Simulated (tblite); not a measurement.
Compound: C7H15P2 (charge +1).
Cartesian coordinates in Å at the GFN2-xTB level; atoms count from 1:
```
atom  x, y, z in Å
C1    -1.2198    2.4155    0.3247
C2    -0.0840    1.8311   -0.5002
P3    -0.1574   -0.0015   -0.5050
C4     1.2000   -0.8284   -1.4355
C5     2.4942   -0.5684   -0.6648
P6     1.9926   -0.3827    1.1136
C7    -1.7726   -0.6087   -1.0172
C8    -1.5191   -0.9311    0.2512
C9    -1.9496   -1.5786    1.4827
H10   -2.1872    2.1016   -0.0636
H11   -1.1765    3.5012    0.2903
H12   -1.1421    2.1038    1.3645
H13    0.8894    2.1199   -0.0925
H14   -0.1394    2.1518   -1.5461
H15    1.2207   -0.4488   -2.4610
H16    0.9490   -1.8929   -1.4694
H17    3.2223   -1.3676   -0.8084
H18    2.9586    0.3663   -0.9921
H19    1.8624   -1.7404    1.4010
H20    3.2568   -0.2749    1.6848
H21   -2.5319   -0.7140   -1.7636
H22   -2.0543   -0.8462    2.2833
H23   -2.9079   -2.0711    1.3229
H24   -1.2160   -2.3163    1.8080
```

Computed values, GFN2-xTB/tblite, gas phase, harmonic and unscaled. The method is semi-empirical: single wavenumbers can be off by several per cent or more. Modes of hydrogen on phosphorus can be 10 to 20 % off. One conformer, not necessarily the lowest.

Harmonic wavenumbers (cm⁻¹): 27.4, 50.4, 64.1, 92.2, 106.6, 126.2, 158.5, 190.8, 212.3, 225.8, 258.0, 262.9, 304.1, 345.8, 411.5, 559.0, 646.6, 672.8, 702.7, 723.9, 725.7, 750.8, 770.3, 798.2, 839.0, 913.6, 936.7, 965.8, 979.2, 994.6, 997.9, 1018.3, 1043.4, 1063.6, 1070.2, 1098.6, 1124.3, 1191.4, 1201.4, 1219.8, 1228.2, 1376.2, 1389.6, 1403.3, 1411.6, 1413.7, 1422.4, 1439.3, 1475.9, 1477.2, 1718.0, 2300.4, 2337.7, 2921.5, 2934.4, 2937.4, 2945.9, 2957.9, 2987.7, 3002.9, 3016.5, 3024.8, 3031.5, 3035.8, 3052.9, 3143.2.

A = 1368, B = 911.6, C = 795.3 MHz; mass 161.065 u (most abundant isotopes); point group C1, symmetry number 1.

What is the zero-point energy?

Half the sum of the wavenumbers: 42615 cm⁻¹ = 509.79 kJ/mol.

What is S at 298.15 K and 1 bar for an ideal gas of classical rigid rotors and harmonic oscillators?

Translation 172.23, rotation 126.20, vibration 188.23: S = 486.7 J/(mol K).

And Cp and H(298.15 K) − H(0)?

Cp = 206.49 J/(mol K), of which vibrations give 173.23 (their classical limit is 66 R = 548.8); H(298.15 K) − H(0) = 37.78 kJ/mol without the zero-point energy, 27.87 from vibrations.

Which modes carry the vibrational entropy at 298.15 K?

27.4 cm⁻¹: 25.14; 50.4 cm⁻¹: 20.09; 64.1 cm⁻¹: 18.10; 92.2 cm⁻¹: 15.12; 106.6 cm⁻¹: 13.93; 126.2 cm⁻¹: 12.57 J/(mol K); the other 60 give 83.28 together.

Blend soft modes into free rotors: weight 1/[1 + (100 cm⁻¹/ν̃)⁴] for the oscillator and the rest for a rotor with moment μB/(μ + B), μ = h/(8π²ν), B = 10⁻⁴⁴ kg m². What vibrational entropy results?

168.74 J/(mol K) in place of 188.23, which changes −T·S at 298.15 K by +5.81 kJ/mol.

How do the functions run with temperature in this model?

```
T (K)  S (J/(mol K))  Cp (J/(mol K))  H − H(0) (kJ/mol)  G − H(0) (kJ/mol)  ln q(vib)
  100          326.4           105.9               6.97             -25.67       3.35
  200          415.3           155.1              20.07             -62.99       7.58
  300          487.9           207.5              38.16            -108.22      11.47
  500          617.4           302.7              89.66            -219.04      18.73
  800          781.6           395.1             195.54            -429.72      28.76
 1000          874.4           435.9             278.85            -595.51      34.89
```

q(vib) and H(0) count from the zero-point level.

Hindered rotation and anharmonicity are outside this model. Other conformers, if any are populated, would add a mixing term that is left out. The structure is chiral; the term R ln 2 for an equal mix with its mirror image is left out.
